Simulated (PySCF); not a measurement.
Computed spin Hamiltonian

Species: C6H7OS (doublet state).
Geometry (GFN2-xTB, Å), atoms numbered from 1 in this order:
```
atom  x, y, z in Å
C1    -2.8012   -0.9752    0.1920
C2    -1.6520   -0.2648    0.0888
C3    -1.4704    1.1297   -0.0304
C4    -0.1455    1.5240   -0.1154
C5     0.7445    0.4700   -0.0677
O6     2.0790    0.5975   -0.1324
C7     2.8388   -0.5862   -0.0735
S8    -0.0669   -1.0627    0.0877
H9    -2.7982   -2.0454    0.2786
H10   -3.7503   -0.4717    0.1911
H11   -2.3058    1.8046   -0.0502
H12    0.1870    2.5414   -0.2120
H13    2.5914   -1.2526   -0.9062
H14    3.8811   -0.2823   -0.1397
H15    2.6644   -1.1184    0.8673
```

The hyperfine couplings belong to this conformer and change with its torsions.

The species is `c1cc(sc1OC)[CH2]` [radical].

Computed, not measured: UKS B3LYP, pcH-1 on C H O S, non-relativistic, mean-field spin-orbit, GIAO (PySCF 2.14.0). One conformer (not necessarily the lowest) at the GFN2-xTB geometry, without solvent, vibrations or thermal averaging. The geometry wasn't refined by DFT: couplings that depend on bond lengths, twists or pyramidal angles can differ widely from those at the functional's own minimum. No stability test was run, so a lower SCF solution isn't excluded. ⟨S²⟩ is 0.776 where a pure state has 0.75.

```json
{"g1, g2, g3": "2.00212, 2.00247, 2.00478", "g_iso": "2.00312", "Form of g": "close to axial: the two nearest values differ by 13 % of g3 − g1", "⟨S²⟩": "0.7763 (exact 0.7500)", "Basis functions": "280"}
```

Hyperfine couplings atom by atom, in mT; T1 to T3 are the principal values of the dipolar part (MHz turned into mT with g_iso):

| atom | isotope | a_iso | of which spin–orbit | T1 | T2 | T3 | Mulliken spin population |
| --- | --- | --- | --- | --- | --- | --- | --- |
| C1 | 13C | 1.67 | 0.00 | -1.62 | -1.58 | 3.20 | 0.60 |
| C2 | 13C | -1.43 | 0.00 | -0.77 | 0.30 | 0.48 | -0.19 |
| C3 | 13C | 1.20 | 0.00 | -1.10 | -1.09 | 2.19 | 0.39 |
| C4 | 13C | -0.88 | 0.00 | -0.36 | 0.15 | 0.21 | -0.11 |
| C5 | 13C | 1.14 | 0.00 | -1.04 | -1.02 | 2.06 | 0.30 |
| O6 | 17O | -0.36 | 0.00 | -1.03 | 0.49 | 0.54 | 0.05 |
| C7 | 13C | -0.09 | 0.00 | -0.03 | -0.01 | 0.04 | -0.01 |
| S8 | 33S | 0.05 | 0.00 | -0.20 | -0.08 | 0.28 | 0.03 |
| H9 | 1H | -1.30 | 0.00 | -0.77 | -0.01 | 0.78 | -0.03 |
| H10 | 1H | -1.27 | 0.00 | -0.72 | -0.03 | 0.75 | -0.03 |
| H11 | 1H | -0.91 | 0.00 | -0.48 | -0.05 | 0.53 | -0.02 |
| H12 | 1H | 0.14 | 0.00 | -0.11 | 0.01 | 0.10 | 0.00 |
| H13 | 1H | 0.29 | 0.00 | -0.06 | -0.04 | 0.10 | 0.00 |
| H14 | 1H | -0.02 | 0.00 | -0.05 | -0.04 | 0.09 | 0.00 |
| H15 | 1H | 0.29 | 0.00 | -0.06 | -0.04 | 0.10 | 0.00 |

The Mulliken spin populations are largest on C1 (+0.60), C3 (+0.39), C5 (+0.30) and C2 (-0.19). Three atoms exceed +0.15. The positive populations add up to 1.37 and the negative ones to -0.37, together 2S = 1. The angles at C1 add up to 360.0°, so it is planar.

The SMILES `[CH2]c1ccc(OC)s1` draws the unpaired electron on C1, whose computed spin population is only +0.60.

Axes: g2 points within 1° of the C5–S8 bond and g3 points within 1° of the C1–H10 bond.

Under fast tumbling the dipolar parts average out, and these isotropic splittings remain: 1 × 1H (H9, I = 1/2, 2 lines) with 1.30 mT, 1 × 1H (H10, I = 1/2, 2 lines) with 1.27 mT, 1 × 1H (H11, I = 1/2, 2 lines) with 0.91 mT, 3 × 1H (H13/H14/H15, I = 1/2, 4 lines) with 0.18 mT and 1 × 1H (H12, I = 1/2, 2 lines) with 0.14 mT.

Means are taken over nuclei equivalent by connectivity, which assumes that they swap fast. H9 and H10 aren't averaged: C1 is flat or nearly so (angle sum 360°), and its turn about the short C1–C2 bond (1.36 Å) is taken as slow. The three 1H nuclei of mean +5.2 MHz run from -0.7 to 8.1 MHz in the frozen geometry.

The 17O coupling of O6 (-10.0 MHz) shows only in satellite lines or after enrichment, since that isotope makes up about 0.038 % of natural oxygen.

The 13C coupling of C1 (46.7 MHz) shows only in satellite lines or after enrichment, since that isotope makes up about 1.07 % of natural carbon.

β density exceeds α density at some nuclei, such as C2 (-0.0357), C4 (-0.0219) and H9 (-0.0082), spin density in bohr⁻³. In a single determinant that takes different orbitals for the two spins, that is spin polarisation.

Run time: the PySCF run behind this (15 atoms in its input) needed 85 s of wall time on one thread of Arm Neoverse V1, with a peak memory of 0.97 GiB. The host was shared, so the time is rough.
